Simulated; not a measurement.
Values are calculated unless marked as measured or tabulated.
All-electron atom: Er10+ in [Kr] 4d10 4f8 5s2 5p2 (not the ground configuration).

Level of theory: non-relativistic Kohn-Sham, PBE, spin-polarised, spherical densities, point nucleus; open shells are filled with parallel spins first (spin-orbit coupling, left out, can overturn this in heavy ions); relativity is left out, which matters for an element this heavy (a radial shooting solver on a logarithmic mesh with Libxc functionals).

Energy parts (Ry):
total: -24943.7337
kinetic: 24937.4264
electron-nucleus: -58512.2679
Hartree: 9149.2048
exchange-correlation: -518.0970

Orbitals (lengths in bohr, moments of r in powers of bohr; <r^-3> diverges for s and p1/2):
| orbital | occ. | eigenvalue (Ry) | <r^2> | <r^-3> |
|---|---|---|---|---|
| 1s up | 1 | -3941.079 | 0.0006644 | - |
| 1s down | 1 | -3941.062 | 0.0006643 | - |
| 2s up | 1 | -647.3792 | 0.01049 | - |
| 2s down | 1 | -647.3607 | 0.01049 | - |
| 2p up | 3 | -618.5348 | 0.007786 | 10850 |
| 2p down | 3 | -618.5147 | 0.007785 | 10850 |
| 3s up | 1 | -155.3554 | 0.06701 | - |
| 3s down | 1 | -155.0414 | 0.06687 | - |
| 3p up | 3 | -142.2901 | 0.06241 | 2256 |
| 3p down | 3 | -142.0019 | 0.06226 | 2262 |
| 3d up | 5 | -117.9272 | 0.04928 | 390.9 |
| 3d down | 5 | -117.7180 | 0.04913 | 392.0 |
| 4s up | 1 | -41.14266 | 0.3283 | - |
| 4s down | 1 | -40.63445 | 0.3287 | - |
| 4p up | 3 | -35.86631 | 0.3421 | 516.6 |
| 4p down | 3 | -35.35850 | 0.3426 | 514.0 |
| 4d up | 5 | -26.35775 | 0.3747 | 77.47 |
| 4d down | 5 | -25.84786 | 0.3755 | 77.00 |
| 5s up | 1 | -14.72476 | 1.494 | - |
| 5s down | 1 | -14.30052 | 1.518 | - |
| 4f up | 7 | -14.27324 | 0.4760 | 14.56 |
| 4f down | 1 | -13.74780 | 0.4818 | 14.48 |
| 5p up | 2 | -12.93973 | 1.677 | 110.7 |
| 5p down | 0 | -12.53748 | 1.714 | 107.5 |

The highest occupied level is 5p up at -176.05 eV. Virial ratio -V/T = 2.00025. The density falls to 0.001 e/bohr^3 at r = 2.42 bohr. The spin density at the nucleus is -1.903 e/bohr^3 (1s -0.483, 2s -0.515, 3s -6.185, 4s 2.606, 5s 2.673). Summed over all electrons, <r^2> = 17.71 bohr^2, which gives a Langevin (diamagnetic) susceptibility term of -14 x 10^-6 cm^3/mol.

Cost: the calculation behind this took 0.27 s of wall time on one thread (processor not recorded).
